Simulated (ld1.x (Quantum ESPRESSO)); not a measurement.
Building the RRKJ potential for Ac (Z = 89) (PBE, scalar-relativistic).

```json
{
  "Element": "Ac",
  "Generator": "ld1.x (Quantum ESPRESSO) 7.5",
  "Type": "norm-conserving RRKJ (Kleinman–Bylander form)",
  "Functional": "PBE",
  "Relativity": "scalar-relativistic",
  "Frozen core": "[Xe] 4f14 5d10 6s2",
  "Valence charge": "9",
  "Reference configuration": "6p6 6d2 7s1 7p0",
  "Partial waves": "7s (bound): rc 3.95 bohr; 6d (bound): rc 3.85 bohr; 5f channel at 0.3 Ry: rc 4.20 bohr; 6p (bound): rc 2.30 bohr",
  "Local potential": "the p channel",
  "Core correction": "Bessel-smoothed model core inside 1.65 bohr"
}
```

All-electron outer shells of the reference configuration (PBE, scalar-relativistic, ld1.x):

| shell | level (eV) | outermost node (bohr) | outermost maximum (bohr) |
| --- | --- | --- | --- |
| 5d | -79.30 | 0.45 | 0.86 |
| 6s | -39.77 | 0.84 | 1.47 |
| 6p | -19.40 | 0.95 | 1.75 |
| 7s | -3.64 | 1.91 | 3.81 |
| 6d | -1.84 | 1.17 | 2.68 |
| 7p | -1.06 | 2.42 | 5.47 |

(1) Does this generation succeed?

## Answers

(1) No. ld1.x (Quantum ESPRESSO) 7.5 stopped with "compute_chi: n is too large": the Bessel-function wave could not be built (negative determinant in compute_phi), and the routine for χ then failed on it.

Cost: the run behind this lasted 0.64 s of wall time on one thread (processor not recorded).
